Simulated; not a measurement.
Species: Rb4+. Configuration: [Ar] 3d10 4s2 4p3 (the NIST ground configuration). All-electron calculation, scalar-relativistic Kohn-Sham, PBE, spin-polarised, spherical densities, point nucleus; open shells are filled with parallel spins first (spin-orbit coupling, left out, can overturn this in heavy ions). Program: a radial shooting solver on a logarithmic mesh with Libxc functionals.

Local quantities along the radius. ELF = 1/(1 + alpha^2) is the electron localisation function; alpha = (tau - tau_W)/tau_unif compares the Pauli kinetic energy density with that of the uniform gas (summed over spins); s = |grad rho|/(2 (3 pi^2)^(1/3) rho^(4/3)) is the reduced gradient; 4 pi r^2 rho is in e/bohr. tau is taken from the large components.

r (bohr)    ELF    alpha       s  4 pi r^2 rho
0.002603  1.000  0.02073  0.5071         2.990
0.003389  1.000  0.02196  0.4867         4.690
0.004378  0.999  0.02393  0.4758         7.135
0.005701  0.999  0.02713  0.4730         10.76
0.007423  0.999  0.03222  0.4788         15.74
0.009589  0.998  0.04023  0.4934         21.97
0.01249   0.997  0.05430  0.5191         29.51
0.01613   0.994  0.07918  0.5566         37.02
0.021     0.983   0.1303  0.6107         43.31
0.02713   0.946   0.2382  0.6767         46.11
0.03533   0.804   0.4945  0.7406         44.61
0.04563   0.500    1.000  0.7332         40.49
0.05942   0.303    1.516  0.5554         38.23
0.07676   0.387    1.258  0.3352         42.29
0.09995   0.652   0.7304  0.2980         51.26
0.1291    0.782   0.5283  0.4063         55.52
0.1681    0.688   0.6740  0.5647         47.87
0.2189    0.339    1.395  0.5815         35.08
0.2828    0.303    1.518  0.2869         32.05
0.3682    0.636   0.7571  0.2322         38.04
0.4756    0.778   0.5342  0.4046         37.15
0.6193    0.683   0.6807  0.6657         24.31
0.8       0.332    1.419  0.8879         11.76
1.042     0.266    1.661  0.6634         6.454
1.346     0.712   0.6366  0.6362         4.981
1.752     0.849   0.4222   1.127         2.880
2.263     0.679   0.6874   2.240        0.9398
2.947     0.186    2.092   5.393        0.1425
3.807     0.008    11.09   16.62      0.009453
4.957     0.000    131.8   76.49     0.0001800

On this mesh the ELF has minima near r = 0.059, 0.25, 0.91 bohr, which separate the shells, and maxima near 0.13 (0.78), 0.48 (0.78), 1.8 (0.85).

The calculation behind this needed 0.16 s of wall time on one thread of Arm Neoverse V2. The host was shared with other jobs.
